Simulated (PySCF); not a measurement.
Isomers of C6H6BrN, one conformer each; single-point electronic energies without zero-point terms and without any empirical dispersion term.

Level: wB97X-D/pcSseg-2 in PySCF, non-relativistic, each on one gas-phase PBE0-D3(BJ)/def2-TZVP geometry that isn't relaxed in the solvent. The solvent is an IEF-PCM continuum (cavity from Bondi-type radii × 1.2). Specific hydrogen bonds and non-electrostatic terms are outside this model. Spin–orbit coupling is left out although an atom past zinc is present.

```csv
isomer,"relative energy, gas (kJ/mol)",dipole (D)
`Nc1ccccc1Br`,0.0,1.86
`Nc1ccc(Br)cc1`,3.5,3.49
```

Problem. How do the relative energies look in chloroform (ε = 4.711)?

Solution. 
| isomer | relative energy, solvent (kJ/mol) | E(solvent) − E(gas) (kJ/mol) | dipole in solvent (D) |
| --- | --- | --- | --- |
| `Nc1ccccc1Br` | 0.5 | -16.4 | 2.32 |
| `Nc1ccc(Br)cc1` | 0.0 | -20.4 | 4.35 |

`Nc1ccc(Br)cc1` becomes the lowest. `Nc1ccc(Br)cc1` gains most from the continuum, and it has the largest gas-phase dipole. The gains span 4.0 kJ/mol, the gas-phase energies 3.5 kJ/mol.

Timing: 4 timed runs behind this (wB97X-D/pcSseg-2 NMR shielding; inputs of 14 atoms) took 2.6 to 6 min of wall time each, on 2 threads of AMD EPYC or Intel Xeon at 2.5 GHz. The hosts were shared, so the times are rough.
